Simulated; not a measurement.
Start from `C[SiH2]OP` and change one atom or group to get `C[SiH](C)OP`.

PBE0-D4/def2-TZVP geometries, multiplicity 1. Each molecule was computed in one conformer, which needn't be the lowest.

| property | `C[SiH2]OP` |
| --- | --- |
| HOMO energy (ωB97M-V/def2-TZVPP) / eV | -9.38 |
| HOMO–LUMO gap (B3LYP/def2-TZVPP) / eV | 6.44 |
| size of the dipole moment (ωB97M-V/def2-TZVPP) / D | 0.80 |
| size of the dipole moment (B3LYP/def2-TZVPP) / D | 0.79 |
| HOMO–LUMO gap (PBE0/def2-TZVPP) / eV | 6.85 |
| HOMO energy (PBE/def2-TZVPP) / eV | -5.91 |

Task: Give the same properties after the change, and the shifts. (Best estimate.)

Result: The calculation gave: 
```
                                          property  `C[SiH](C)OP`  shift
             HOMO energy (ωB97M-V/def2-TZVPP) / eV          -9.25   0.13
             HOMO–LUMO gap (B3LYP/def2-TZVPP) / eV           6.53   0.09
size of the dipole moment (ωB97M-V/def2-TZVPP) / D           0.87   0.07
  size of the dipole moment (B3LYP/def2-TZVPP) / D           0.88   0.09
              HOMO–LUMO gap (PBE0/def2-TZVPP) / eV           6.94   0.09
                 HOMO energy (PBE/def2-TZVPP) / eV          -5.77   0.14
```

With PBE0 the HOMO rises by 0.13 eV and the LUMO rises by 0.23 eV, so the gap widens by about 0.10 eV. PBE moves the HOMO by 0.14 eV and ωB97M-V by 0.13 eV. Dipoles are sizes alone; their direction can turn.

B3LYP here is the variant with VWN-RPA as its local correlation; programs differ in this.

Positive LUMOs are unbound, so they and the gaps depend on the basis.

Wall-clock times of runs on species here (11 to 14 atoms): PBE0-D4/def2-TZVPP single point (2 runs), 2.6 to 15 s each; wB97M-V/def2-TZVPP single point (2 runs), 11 to 31 s each; PBE0-D4/def2-TZVP relaxation (2 runs), 44 to 64 s each. They ran on 4 threads of AMD EPYC 9R14 or Arm Neoverse V1. The hosts were shared with other jobs. The program was a development build.
